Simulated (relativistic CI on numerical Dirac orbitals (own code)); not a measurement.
**Rn56+: sensitivity of the levels to the model**

Base calculation: Dirac-Coulomb-Breit CI, separate exchange-only KLI orbitals for each configuration, model QED (radiative potential, 1s self-energy scaled to tabulated hydrogen-like ionisation energies), unscaled Slater integrals.

CI space (outside the closed core [Ar]): 3d10.4s2, 3d10.4s.4p, 3d10.4p2, 3d10.4s.4d, 3d10.4s.4f, 3d10.4d2, 3d10.4p.4d, 3d10.4f2, 3d10.4p.4f, 3d10.4d.4f, 3d10.4s.5s, 3d10.4s.5p, 3d10.4s.5d, 3d10.4s.5f, 3d10.4s.5g, 3d10.4s.6s, 3d10.4s.6p, 3d10.4s.6d, 3d10.4s.6f, 3d9.4s2.4p, 3d10.4s.7s, 3d9.4s2.4d, 3d9.4s2.4f, 3d9.4s2.5s, 3d9.4s2.5p, 3d9.4s2.5d. Double excitations out of closed p, d and f shells are left out; levels of such configurations are missing from the list, as are those of other unlisted configurations, and high levels can miss mixing partners. These lack a partner that the ground configuration has and come out too high: 3d9.4s2.4p, 3d9.4s2.4d, 3d9.4s2.4f, 3d9.4s2.5s, 3d9.4s2.5p.

The lowest level and the first level of each name with at least 55 % of one term (blank where a level has no safe partner in the second run):

```
           Level  Base (eV)  Shift (eV)
   3d10.4s2 1S_0      0.000       0.000
3d10.4s.4p 3P°_0    114.603      -1.996
3d10.4s.4p 3P°_1    124.240      -1.348
   3d10.4p2 3P_0    261.852      -2.497
3d10.4s.4p 3P°_2    337.204      -1.951
3d10.4s.4p 1P°_1    358.654      -0.139
   3d10.4p2 3P_1    475.995      -1.904
   3d10.4p2 1D_2    477.604      +2.317
 3d10.4s.4d 3D_1    539.149      -1.965
 3d10.4s.4d 3D_2    544.896      -2.857
 3d10.4s.4d 3D_3    585.349      -1.876
 3d10.4s.4d 1D_2    595.845      -2.240
3d10.4p.4d 3F°_2    659.718      -1.832
   3d10.4p2 3P_2    702.809      -3.256
```

At this charge energies of transitions that change n are usually good to better than 1 %, and those within a shell (Δn = 0) to a few per cent.

**Question.** One thing was changed in a second run, which moved the levels as shown. Which?
A. QED terms removed
B. valence Slater integrals scaled by 0.9
C. configuration mixing switched off
D. Breit term removed

**Answer.** C. Configuration mixing switched off. Without mixing, levels that were pushed by configurations of the same parity and J return to their single-configuration places.

LS names give the leading component of a level, which can be under half, so a name can repeat, a term be missing and a line seem to break the LS rules.

Run times: two timed runs behind this took 1.1 s of wall time each, on one thread of AMD EPYC 9R45 (Zen 5). The hosts were shared with other jobs, which can slow a run.
